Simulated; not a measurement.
Results of a calculation; reference values are marked as such.
Valence configurations of U I (all share [Rn]). Code: a radial shooting solver on a logarithmic mesh with Libxc functionals. Model: scalar-relativistic Kohn-Sham, PBE, spin-polarised, spherical densities, point nucleus; open shells are filled with parallel spins first (spin-orbit coupling, left out, can overturn this in heavy ions). Energies are relative to 5f3 6d1 7s2; eigenvalues in eV for spin up.

\begin{tabular}{lrrrrrr}
valence & E (eV) & moment (Bohr magnetons) & e(5f) & e(6d) & e(7p) & e(7s) \\ \hline
5f4 7s2 & -0.441 & 4 & -1.380 & - & - & -3.947 \\
5f3.5 6d0.5 7s2 & -0.439 & 4 & -2.622 & -2.239 & - & -4.216 \\
5f3 6d1 7s2 & 0.000 & 4 & -3.974 & -2.681 & - & -4.472 \\
5f3 6d1 7s1 7p1 & 2.251 & 6 & -5.231 & -3.849 & -2.043 & -5.536 \\
5f2 6d2 7s2 & 2.327 & 4 & -6.865 & -3.576 & - & -4.923 \\
5f2 6d4 & 4.126 & 6 & -4.699 & -2.508 & - & - \\
5f1.5 6d2.5 7s2 & 4.265 & 4 & -8.375 & -4.023 & - & -5.117 \\
5f4 7p2 & 4.858 & 6 & -3.854 & - & -2.486 & - \\
5f3 6d1 7p2 & 5.780 & 6 & -6.478 & -4.722 & -2.619 & - \\
5f1 6d3 7s2 & 6.743 & 4 & -9.915 & -4.469 & - & -5.293 \\
\end{tabular}

NIST lists [Rn] 5f3 6d1 7s2 as the ground configuration; this level of theory puts 5f4 7s2 lower, by 0.441 eV. The energies are those of spherical high-spin densities, not of single terms.

Time and hardware: 10 timed runs behind this took 0.46 to 0.51 s of wall time each (median 0.51 s), on one thread (processor not recorded).
